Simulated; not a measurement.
Md IV, 98 electrons, occupied as [Xe] 4f14 5d10 5f12 6s1 6p6 7s1 (not the ground configuration). Method: scalar-relativistic Kohn-Sham, exchange-only LDA, spin-polarised, spherical densities, finite nucleus; open shells are filled with parallel spins first (spin-orbit coupling, left out, can overturn this in heavy ions); Fermi nuclear charge, rms radius 5.89 fm (estimated from 0.836 A^(1/3) + 0.57 fm); computed with a radial shooting solver on a logarithmic mesh with Libxc functionals.

Normalised radial functions P(r) = r R(r), r in bohr:

```
   r/bohr * 6s up (the largest magnitude, 1.1, reaches the edge; | marks zero)
0.0005807                             | *
0.0006815                             | *
0.0007934                             | *
 0.000931                             | *
 0.001084                             | *
 0.001262                             |  *
 0.001481                             |  *
 0.001724                             |  *
 0.002007                             |  *
 0.002355                             |  *
 0.002742                             |   *
 0.003217                             |   *
 0.003745                             |   *
  0.00436                             |   *
 0.005117                             |   *
 0.005957                             |  *
 0.006935                             |  *
 0.008138                             |  *
 0.009474                             | *
  0.01112                             |*
  0.01294                             *
  0.01507                            *|
  0.01768                          *  |
  0.02058                         *   |
  0.02416                        *    |
  0.02812                        *    |
  0.03274                        *    |
  0.03842                        *    |
  0.04473                          *  |
  0.05207                            *|
   0.0611                             | *
  0.07113                             |    *
  0.08348                             |      *
  0.09718                             |       *
   0.1131                             |     *
   0.1328                             | *
   0.1546                          *  |
   0.1799                     *       |
   0.2111                  *          |
   0.2458                    *        |
   0.2885                          *  |
   0.3358                             |    *
   0.3909                             |           *
   0.4588                             |              *
   0.5341                             |           *
   0.6268                             |  *
   0.7296                    *        |
   0.8494          *                  |
   0.9968   *                         |
     1.16  *                          |
    1.351     *                       |
    1.585           *                 |
    1.846                 *           |
    2.166                       *     |
    2.521                          *  |
    2.935                            *|
    3.445                             *
     4.01                             *
    4.668                             *
    5.478                             *
    6.378                             *
    7.484                             *
    8.713                             *
```

6s up: eigenvalue -97.106 eV, 5 radial nodes at r = 0.0129, 0.0542, 0.140, 0.305, 0.649 bohr, <r> = 1.20 bohr, 90 % of the charge inside 1.71 bohr.

The calculation behind this took 0.34 s on one thread (processor not recorded).
